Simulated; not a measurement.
Cm10+, 86 electrons, occupied as [Hg] 5f4 6p2. Calculated with a radial shooting solver on a logarithmic mesh with Libxc functionals: Dirac Kohn-Sham, PBEsol, spin-unpolarised, spherical densities, finite nucleus; open shells are shared between the two j in proportion to 2j + 1; Fermi nuclear charge, rms radius 5.8153 fm.

Unscreened Slater integrals over Kohn-Sham orbitals (eV). Large and small components are both included. Empty in this configuration: 6d3/2.

F0(5f7/2,5f7/2): 24.133
F2(5f7/2,5f7/2): 12.476
F4(5f7/2,5f7/2): 8.3248
F6(5f7/2,5f7/2): 6.1794
F0(5f7/2,5f5/2): 24.305
F2(5f7/2,5f5/2): 12.556
F4(5f7/2,5f5/2): 8.3763
G2(5f7/2,5f5/2): 12.537
G4(5f7/2,5f5/2): 8.3656
G6(5f7/2,5f5/2): 6.2095
F0(5f7/2,6p3/2): 19.007
F2(5f7/2,6p3/2): 8.4382
G2(5f7/2,6p3/2): 4.5563
G4(5f7/2,6p3/2): 3.6292
F0(5f7/2,6p1/2): 20.444
G4(5f7/2,6p1/2): 4.8649
F0(5f7/2,6d3/2): 17.041
F2(5f7/2,6d3/2): 6.7049
G3(5f7/2,6d3/2): 2.6635
G5(5f7/2,6d3/2): 2.1534
F0(5f5/2,5f5/2): 24.482
F2(5f5/2,5f5/2): 12.643
F4(5f5/2,5f5/2): 8.4344
F0(5f5/2,6p3/2): 19.076
F2(5f5/2,6p3/2): 8.3737
G2(5f5/2,6p3/2): 4.4016
G4(5f5/2,6p3/2): 3.5266
F0(5f5/2,6p1/2): 20.532
G2(5f5/2,6p1/2): 6.2217
F0(5f5/2,6d3/2): 17.091
F2(5f5/2,6d3/2): 6.6375
G1(5f5/2,6d3/2): 2.8747
G3(5f5/2,6d3/2): 2.5786
F0(6p3/2,6p3/2): 16.745
F2(6p3/2,6p3/2): 9.2613
F0(6p3/2,6p1/2): 17.529
G2(6p3/2,6p1/2): 9.0744
F0(6p3/2,6d3/2): 15.455
F2(6p3/2,6d3/2): 8.2787
G1(6p3/2,6d3/2): 10.014
G3(6p3/2,6d3/2): 6.4339
F0(6p1/2,6p1/2): 18.518
F0(6p1/2,6d3/2): 16.000
G1(6p1/2,6d3/2): 8.4338
F0(6d3/2,6d3/2): 14.500
F2(6d3/2,6d3/2): 7.9491

The calculation behind this took 0.15 s on one thread (processor not recorded).
